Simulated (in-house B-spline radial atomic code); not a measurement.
The dubnium ion Db⁴⁺: [Xe] (4f5/2)5 (4f7/2)8 5d10 5f14 6s2 6p6 6d2 (with a hole in an inner shell)

Level of theory: Dirac-Hartree-Fock, average of the jj configuration, Fermi nucleus of rms radius 5.95995 fm; calculated with a radial B-spline atomic code at the basis-set limit.

Z_r = [3n² - l(l+1)]/(2<r>); Z_e = n√(-2ε); the last column is Slater's effective charge. Values are occupation-weighted means over j. An effective charge above Z reflects the relativistic contraction of the inner shells.

```
shell  electrons   ε (eV)  <r> (bohr)     Z_r     Z_e  Slater
   1s          2  -162120     0.01106  135.62  109.16  104.70
   2s          2   -32225     0.04546  131.98   97.33  100.85
   2p          6   -26167     0.04407  113.44   87.71  100.85
   3s          2  -8628.7      0.1194  113.08   75.55   93.75
   3p          6  -6949.2      0.1256   99.55   67.80   93.75
   3d         10  -5428.9      0.1174   89.46   59.93   83.85
   4s          2  -2469.6      0.2563   93.62   53.89   77.25
   4p          6  -1906.1      0.2787   82.52   47.35   77.25
   4d         10  -1337.3      0.2908   72.21   39.66   65.85
   4f         13  -837.16      0.2792   64.46   31.38   54.80
   5s          2  -650.67      0.5163   72.63   34.58   48.20
   5p          6  -461.39      0.5814   62.78   29.12   48.20
   5d         10  -259.49      0.6702   51.48   21.84   34.85
   6s          2  -143.36       1.105   48.86   19.48   16.35
   6p          6  -91.347       1.341   39.53   15.55   16.35
   5f         14  -82.586      0.8529   36.93   12.32   23.45
   6d          2  -45.118       1.897   26.89   10.93    5.65
```

The least bound orbital is 6d5/2 at -44.47 eV, and it is also the most diffuse (<r> = 1.93 bohr). The part-filled 4f shell lies below the filled 5f shell in orbital energy.

For the 1s electron the small component carries 17.5 % of the norm, the zero-frequency Breit interaction raises the level by 822.9 eV, self-energy by 616.3 eV, and vacuum polarisation lowers it by 191 eV.

Time and hardware: the calculation behind this took 1.6 s (wall time) on one thread (processor not recorded).
